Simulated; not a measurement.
Results of a calculation; reference values are marked as such.
Np0.5+, configuration [Rn] 5f4.5 6d1 7s1 (fractional occupations, a model configuration).

Level of theory: scalar-relativistic Kohn-Sham, PBE, spin-unpolarised, spherical densities, point nucleus (a radial shooting solver on a logarithmic mesh with Libxc functionals).

Energy parts (hartree):
| part | energy |
|---|---|
| total | -28767.2185 |
| kinetic | 34041.1118 |
| electron-nucleus | -73008.4916 |
| Hartree | 10681.3898 |
| exchange-correlation | -481.2285 |

Orbitals (lengths in bohr, moments of r in powers of bohr):
orbital	occ.	eigenvalue (hartree)	<r^4>	<r^2>	<r>	<1/r>
1s	2	-4381.648	1.841e-07	0.0002532	0.01341	125.5
2s	2	-822.6836	0.00002509	0.003780	0.05633	29.57
2p	6	-680.3075	0.00002317	0.003405	0.05269	24.49
3s	2	-208.4914	0.0008849	0.02422	0.1454	10.88
3p	6	-169.1003	0.001067	0.02611	0.1500	9.458
3d	10	-135.6422	0.0008248	0.02176	0.1365	8.764
4s	2	-53.51963	0.01779	0.1116	0.3145	4.750
4p	6	-40.66671	0.02490	0.1307	0.3394	4.163
4d	10	-27.97282	0.03120	0.1425	0.3520	3.760
4f	14	-14.58921	0.03538	0.1411	0.3474	3.418
5s	2	-11.98815	0.3171	0.4759	0.6527	2.148
5p	6	-7.99740	0.5263	0.6073	0.7358	1.849
5d	10	-3.85913	1.081	0.8450	0.8626	1.535
5f	4.5	-0.19091	20.07	2.731	1.461	0.9366
6s	2	-1.87232	7.816	2.329	1.444	0.9131
6p	6	-0.93231	20.17	3.649	1.799	0.7172
6d	1	-0.15440	305.1	12.58	3.244	0.3990
7s	1	-0.23161	472.9	17.60	3.952	0.3160

The highest occupied level is 6d at -4.201 eV. The density falls to 0.001 e/bohr^3 at r = 4.93 bohr. Summed over all electrons, <r^2> = 86.93 bohr^2, which gives a Langevin (diamagnetic) susceptibility term of -68.8 x 10^-6 cm^3/mol.

The calculation behind this took 0.24 s of wall time on one thread (processor not recorded).
